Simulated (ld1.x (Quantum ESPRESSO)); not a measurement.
americium (Am), PAW: configuration errors across variants

* Element: Am
* Generator: ld1.x (Quantum ESPRESSO) 7.5
* Type: PAW
* Functional: LDA (PZ)
* Relativity: scalar-relativistic
* Frozen core: [Xe] 4f14 5d10
* Valence charge: 17
* Reference configuration: 5f7 6s2 6p6 6d0 7s2 7p0
* Partial waves: 6s (bound): rcut 1.75, rcutus 2.20 bohr; 7s (bound): rcut 1.75, rcutus 2.20 bohr; 6p (bound): rcut 2.30, rcutus 3.15 bohr; 7p (bound, empty): rcut 2.30, rcutus 3.15 bohr; 6d (bound, empty): rcut 2.60, rcutus 3.00 bohr; 6d channel at 2.75 Ry: rcut 2.60, rcutus 3.00 bohr; 5f (bound): rcut 1.05, rcutus 1.15 bohr; 5f channel at 0.15 Ry: rcut 1.05, rcutus 1.15 bohr
* Local potential: all-electron potential smoothed inside 1.10 bohr (lloc = -1)
* Core correction: a·sin(br)/r model core, default radius (core density twice the valence density)
* Augmentation charge: PSQ, radius 0.95 bohr

All-electron excitation energies from the reference (eV): (1) 5f7 6s2 6p6 6d0 7s1 7p0 6.646; (2) 5f7 6s2 6p6 6d0 7s0 7p0 18.786; (3) 5f6 6s2 6p6 6d0 7s0 7p0 41.720; (4) 5f8 6s2 6p6 6d0 7s0 7p0 8.296; (5) 5f7 6s2 6p5 6d0 7s2 7p0 27.684; (6) 5f6 6s2 6p6 6d1 7s1 7p0 9.883; (7) 5f7 6s2 6p6 6d0 7s1 7p1 3.193.

The default core radius of the base comes out at 0.98 bohr.

The overlap operator is not positive definite (basis up to 400 Ry) in “base”, “core correction a·sin(br)/r model core, default radius (ld1.x builds one for every PAW set, though the input has nlcc=.false.)”, “core correction a·sin(br)/r model core inside 0.50 bohr”, “core correction a·sin(br)/r model core inside 0.66 bohr”, “core correction a·sin(br)/r model core inside 0.76 bohr”, “core correction a·sin(br)/r model core inside 0.96 bohr”, “core correction a·sin(br)/r model core inside 1.04 bohr”, “core correction a·sin(br)/r model core inside 1.38 bohr”. Such files are unfit for use, however small their errors in these radial tests.

A true bound ghost makes a file unfit for plane-wave use even where its test errors are small: the radial tests pick states by their node count and pass the ghost by.

Errors AE − PS in meV (a dash: test not solved or not reliable):

| change | (1) | (2) | (3) | (4) | (5) | (6) | (7) | bound ghosts |
| --- | --- | --- | --- | --- | --- | --- | --- | --- |
| base | -6.2 | -18 | -212 | -113 | -82 | -61 | -4.1 | s (p not tested, overlap not positive) |
| core correction a·sin(br)/r model core, default radius (ld1.x builds one for every PAW set, though the input has nlcc=.false.) | -6.2 | -18 | -243 | -124 | -80 | -87 | -4.1 | s (p not tested, overlap not positive) |
| core correction a·sin(br)/r model core inside 0.50 bohr | -6.2 | -18 | -215 | -113 | -82 | -60 | -4.1 | s (p not tested, overlap not positive) |
| core correction a·sin(br)/r model core inside 0.66 bohr | -6.2 | -18 | -214 | -113 | -82 | -61 | -4.2 | s (p not tested, overlap not positive) |
| core correction a·sin(br)/r model core inside 0.76 bohr | -6.2 | -18 | -214 | -113 | -82 | -61 | -4.2 | s (p not tested, overlap not positive) |
| core correction a·sin(br)/r model core inside 0.96 bohr | -6.2 | -18 | -212 | -113 | -82 | -61 | -4.1 | s (p not tested, overlap not positive) |
| core correction a·sin(br)/r model core inside 1.04 bohr | -6.2 | -18 | -212 | -113 | -82 | -61 | -4.1 | s (p not tested, overlap not positive) |
| core correction a·sin(br)/r model core inside 1.38 bohr | -6.2 | -18 | -214 | -115 | -81 | -67 | -4.1 | s (p not tested, overlap not positive) |

Question: Give the same row for: core correction a·sin(br)/r model core inside 1.24 bohr.

Answer: -6.2, -18, -212, -114, -82, -63, -4.1; bound ghosts: s (p not tested, overlap not positive). Its overlap operator is not positive definite in a basis up to 400 Ry (lowest eigenvalue p -0.95), so the file is unfit for use: the generalised eigenproblem breaks down once the basis is large enough, and its test numbers describe a broken file.

Cost: 9 timed runs behind this needed 5.7 to 5.9 s of wall time each (median 5.8 s), on one thread (processor not recorded).
